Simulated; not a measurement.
F4+, configuration [He] 2s2 2p1. All-electron calculation, scalar-relativistic Kohn-Sham, LDA (Slater exchange, VWN5 correlation), spin-polarised, spherical densities, finite nucleus; open shells are filled with parallel spins first; Fermi nuclear charge, rms radius 2.8976 fm. Program: a radial shooting solver on a logarithmic mesh with Libxc functionals.

Normalised radial functions P(r) = r R(r), r in bohr:

r	1s up	2s up
0.006963	0.3387	0.0969
0.008781	0.4200	0.1201
0.01099	0.5148	0.1472
0.01374	0.6281	0.1795
0.01733	0.7666	0.2188
0.02169	0.9219	0.2628
0.02713	1.0981	0.3122
0.03421	1.2993	0.3679
0.0428	1.5051	0.4234
0.05355	1.7108	0.4762
0.06753	1.9057	0.5205
0.08449	2.0529	0.5435
0.1066	2.1340	0.5328
0.1333	2.1159	0.4743
0.1668	1.9840	0.3541
0.2103	1.7255	0.1548
0.2631	1.3819	-0.1078
0.3292	0.9952	-0.4189
0.4151	0.6168	-0.7468
0.5194	0.3292	-1.0053
0.6498	0.1434	-1.1401
0.8195	0.0464	-1.1046
1.025	0.0113	-0.9106
1.283	0.0019	-0.6270
1.617	0.0002	-0.3405
2.024	0.0000	-0.1454
2.532	0.0000	-0.0454
3.193	0.0000	-0.0090
3.994	0.0000	-0.0012
4.997	0.0000	-0.0001
6.302	0.0000	0.0000

1s up: eigenvalue -773.13 eV, 0 radial nodes, <r> = 0.177 bohr, 90 % of the charge inside 0.316 bohr. 2s up: eigenvalue -117.63 eV, 1 radial node at r = 0.242 bohr, <r> = 0.838 bohr, 90 % of the charge inside 1.30 bohr.

Timing: the run behind this took 0.09 s of wall time on one thread (processor not recorded).
